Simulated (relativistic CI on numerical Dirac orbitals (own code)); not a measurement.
**Lv79+: computed level list**

These numbers are calculated, not measured: Dirac-Coulomb-Breit CI, orbitals from a KLI potential per configuration, model QED (radiative potential, 1s self-energy scaled to tabulated hydrogen-like ionisation energies up to Z = 110 and extrapolated), unscaled Slater integrals (own radial code, finite nucleus).

CI space (outside the closed core [Ar] 3d10): 4s2 4p6 4d, 4s2 4p6 4f, 4s2 4p5 4d2, 4s2 4p5 4d 4f, 4s 4p6 4d2, 4s 4p6 4d 4f, 4s2 4p6 5s, 4s2 4p6 5p, 4s2 4p5 4d 5s, 4s2 4p6 5d, 4s2 4p6 5f, 4s2 4p6 5g, 4s2 4p5 4d 5p, 4s 4p6 4f 5s, 4p6 4d2 4f, 4s2 4p6 6s, 4s2 4p5 4d 5d, 4p6 4d3, 4p5 4d4, 4p5 4d3 4f, 4p6 4d 4f2, 4p6 4f3, 4p5 4d2 4f2, 4p5 4d 4f3, 4p6 4f2 5s, 4s 4p6 4f2, 4s 4p5 4f3, 4s 4p6 4f 5p, 4s 4p5 4f2 5p, 4p6 4f2 5p. Double excitations out of closed p, d and f shells are left out; levels of such configurations are missing from the list, as are those of other unlisted configurations, and high levels can miss mixing partners. These lack a partner that the ground configuration has and come out too high: 4s2 4p5 4d 5s, 4s2 4p5 4d 5p, 4s2 4p5 4d 5d, 4s2 4p6 5d, 4s2 4p6 5f.

The lowest level is 4s2 4p6 4d 2D_3/2, with 100 % of that term; Hund's rules for 4s2 4p6 4d give 2D with J = 3/2, in agreement.

| No. | Configuration | Term | J | E (Ry) | % | Lifetime (s) | jj configuration (%) |
| --- | --- | --- | --- | --- | --- | --- | --- |
| 1 | 4s2 4p6 4d | 2D | 3/2 | 0.0000 | 100 |  | 4d3/2 (100) |
| 2 | 4s2 4p6 4d | 2D | 5/2 | 14.3261 | 100 | 2.43e-08 | 4d5/2 (100) |
| 3 | 4p5 4d2(3F) | 4D° | 3/2 | 23.3393 | 33 | 6.79e-11 | 4p3/2^3 4d3/2^2 (100) |
| 4 | 4p5 4d2(3F) | 4D° | 1/2 | 23.7333 | 75 | 1.01e-11 | 4p3/2^3 4d3/2^2 (99) |
| 5 | 4p5 4d2(3F) | 4F° | 5/2 | 23.8899 | 31 | 1.88e-11 | 4p3/2^3 4d3/2^2 (99) |
| 6 | 4p5 4d2(3F) | 2G° | 7/2 | 23.9769 | 35 | 2.17e-07 | 4p3/2^3 4d3/2^2 (100) |
| 7 | 4p5 4d2(1S) | 2P° | 3/2 | 25.2909 | 37 | 4.61e-11 | 4p3/2^3 4d3/2^2 (100) |
| 8 | 4p5 4d2(3F) | 4D° | 5/2 | 37.2145 | 46 | 3.78e-10 | 4p3/2^3 4d3/2 4d5/2 (99) |
| 9 | 4p5 4d2(3F) | 4G° | 9/2 | 37.6064 | 69 | 1.75e-08 | 4p3/2^3 4d3/2 4d5/2 (100) |
| 10 | 4p5 4d2(3F) | 4F° | 7/2 | 37.7904 | 43 | 2.29e-11 | 4p3/2^3 4d3/2 4d5/2 (99) |
| 11 | 4p5 4d2(3F) | 4D° | 3/2 | 38.1034 | 47 | 1.02e-11 | 4p3/2^3 4d3/2 4d5/2 (99) |
| 12 | 4p5 4d2(3P) | 4P° | 5/2 | 38.1378 | 36 | 1.97e-11 | 4p3/2^3 4d3/2 4d5/2 (100) |
| 13 | 4p5 4d2(1G) | 2H° | 11/2 | 38.2342 | 77 | 1.01e-05 | 4p3/2^3 4d3/2 4d5/2 (100) |
| 14 | 4p5 4d2(3F) | 2G° | 7/2 | 38.3257 | 45 | 4.23e-10 | 4p3/2^3 4d3/2 4d5/2 (100) |
| 15 | 4p5 4d2(3P) | 2S° | 1/2 | 38.6588 | 37 | 1.98e-09 | 4p3/2^3 4d3/2 4d5/2 (100) |
| 16 | 4p5 4d2(1G) | 2G° | 7/2 | 39.0229 | 35 | 5.35e-11 | 4p3/2^3 4d3/2 4d5/2 (99) |
| 17 | 4p5 4d2(3P) | 4D° | 5/2 | 39.0543 | 47 | 2.24e-11 | 4p3/2^3 4d3/2 4d5/2 (98) |
| 18 | 4p5 4d2(3P) | 4S° | 3/2 | 39.2911 | 39 | 3.58e-11 | 4p3/2^3 4d3/2 4d5/2 (100) |
| 19 | 4p5 4d2(1G) | 2G° | 9/2 | 39.3515 | 66 | 4.82e-07 | 4p3/2^3 4d3/2 4d5/2 (100) |
| 20 | 4p5 4d2(1G) | 2F° | 5/2 | 39.6690 | 44 | 1.00e-12 | 4p3/2^3 4d3/2 4d5/2 (58) |
| 21 | 4p5 4d2(3F) | 2D° | 3/2 | 41.2081 | 48 | 1.46e-13 | 4p3/2^3 4d3/2 4d5/2 (99) |
| 22 | 4p5 4d2(3P) | 2P° | 1/2 | 41.8257 | 74 | 1.31e-13 | 4p3/2^3 4d3/2 4d5/2 (98) |
| 23 | 4s2 4p6 4f | 2F° | 5/2 | 43.9933 | 56 | 9.60e-14 | 4f5/2 (56) |
| 24 | 4s2 4p6 4f | 2F° | 7/2 | 46.4815 | 95 | 1.54e-12 | 4f7/2 (95) |
| 25 | 4p5 4d2(3F) | 4G° | 11/2 | 51.8554 | 77 | 1.30e-08 | 4p3/2^3 4d5/2^2 (100) |
| 26 | 4p5 4d2(1D) | 2D° | 5/2 | 52.3018 | 53 | 3.20e-10 | 4p3/2^3 4d5/2^2 (100) |
| 27 | 4p5 4d2(3F) | 4F° | 9/2 | 52.5336 | 53 | 1.21e-08 | 4p3/2^3 4d5/2^2 (100) |
| 28 | 4p5 4d2(1D) | 2F° | 7/2 | 52.8624 | 49 | 1.73e-12 | 4p3/2^3 4d5/2^2 (98) |
| 29 | 4p5 4d2(1D) | 2P° | 1/2 | 53.1285 | 60 | 9.44e-11 | 4p3/2^3 4d5/2^2 (100) |
| 30 | 4p5 4d2(1S) | 2P° | 3/2 | 54.4887 | 54 | 7.19e-10 | 4p3/2^3 4d5/2^2 (100) |
| 31 | 4p5 4d2(3F) | 2F° | 7/2 | 54.5921 | 47 | 2.59e-13 | 4p3/2^3 4d5/2^2 (97) |
| 32 | 4p5 4d2(3P) | 2P° | 3/2 | 55.8828 | 58 | 1.47e-13 | 4p3/2^3 4d5/2^2 (99) |
| 33 | 4p5 4d2(3F) | 2D° | 5/2 | 56.1705 | 59 | 1.09e-13 | 4p3/2^3 4d5/2^2 (99) |
| 34 | 4s2 4p5 4d 4f | 4G | 5/2 | 63.7683 | 82 | 5.89e-12 | 4p3/2^3 4d3/2 4f5/2 (100) |
| 35 | 4s2 4p5 4d 4f | 2I | 11/2 | 64.7143 | 48 | 2.10e-11 | 4p3/2^3 4d3/2 4f5/2 (100) |
| 36 | 4s2 4p5 4d 4f | 4H | 7/2 | 64.9000 | 36 | 3.35e-12 | 4p3/2^3 4d3/2 4f5/2 (98) |
| 37 | 4s2 4p5 4d 4f | 4F | 3/2 | 65.1580 | 32 | 4.90e-13 | 4p3/2^3 4d3/2 4f5/2 (100) |
| 38 | 4s2 4p5 4d 4f | 4D | 1/2 | 65.1927 | 61 | 5.07e-13 | 4p3/2^3 4d3/2 4f5/2 (99) |
| 39 | 4s2 4p5 4d 4f | 4H | 9/2 | 65.2722 | 31 | 1.80e-11 | 4p3/2^3 4d3/2 4f5/2 (100) |
| 40 | 4s2 4p5 4d 4f | 2D | 5/2 | 65.3437 | 29 | 5.48e-13 | 4p3/2^3 4d3/2 4f5/2 (99) |
| 41 | 4s2 4p5 4d 4f | 2F | 7/2 | 65.5805 | 32 | 5.89e-13 | 4p3/2^3 4d3/2 4f5/2 (100) |
| 42 | 4s2 4p5 4d 4f | 4F | 3/2 | 66.1052 | 68 | 2.44e-13 | 4p3/2^3 4d3/2 4f5/2 (97) |
| 43 | 4s2 4p5 4d 4f | 4G | 5/2 | 66.1566 | 29 | 2.39e-13 | 4p3/2^3 4d3/2 4f5/2 (99) |
| 44 | 4s2 4p5 4d 4f | 2H | 9/2 | 66.5110 | 39 | 2.24e-13 | 4p3/2^3 4d3/2 4f5/2 (100) |
| 45 | 4s2 4p5 4d 4f | 4G | 7/2 | 66.7000 | 30 | 2.18e-13 | 4p3/2^3 4d3/2 4f5/2 (99) |

Energies count from the lowest computed level; ° marks odd parity; lifetimes are radiative, by E1, M1, E2, M2, E3 decay to levels of this space only. Percentages are summed over parent terms; the parents shown are those of the largest component, closed shells are left out there. Filled j subshells are mostly left out of the jj labels.

The mean weight of the leading LS term, summed over parents, in these 45 levels is 52 %, and that of the leading jj configuration (from the same eigenvectors) 97 %, so jj coupling describes them better and the LS labels are nominal.

At this charge energies of transitions that change n are usually good to better than 1 %, and those within a shell (Δn = 0) to a few per cent.

LS names give the leading component of a level, which can be under half, so a name can repeat, a term be missing and a line seem to break the LS rules.

Timing: the run behind this needed 15 s (wall time) on one thread of Arm Neoverse V2. The host was shared, so the time is rough.
